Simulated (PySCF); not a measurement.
CdTe (SMILES [Cd]=[Te]), singlet, at a GFN2-xTB geometry (such geometries of metal compounds can be far from the true shape) (core potentials on Cd, Te).

Input for PySCF:
```python
from pyscf import gto, scf, dft, solvent

mol = gto.Mole()
mol.atom = '''
    Cd   -0.000000   -0.000000   -1.302979
    Te    0.000000    0.000000    1.202750
'''
mol.basis = 'def2-svp'
mol.ecp = {'Cd': 'def2-svp', 'Te': 'def2-svp'}
mol.charge = 0
mol.spin = 0
mol.verbose = 3
mol.build()

mf = dft.RKS(mol)
mf.xc = 'pbe0'
mf = mf.PCM()
mf.with_solvent.method = 'IEF-PCM'
mf.with_solvent.eps = 8.93
mf.with_solvent.lebedev_order = 41
mf.kernel()
```

Task: What does this run give for the Mulliken (on the basis functions themselves) charges in atom order, HOMO-LUMO gap, HOMO energy, dipole moment, number of basis functions?

Result: 
```
Quantity                                                                          Value
------------------------------------------------------------------  -------------------
Mulliken (on the basis functions themselves) charges in atom order  Cd1 0.69, Te2 -0.69
HOMO-LUMO gap                                                                   2.83 eV
HOMO energy                                                                    -5.58 eV
dipole moment                                                                   10.13 D
number of basis functions                                                            57
```
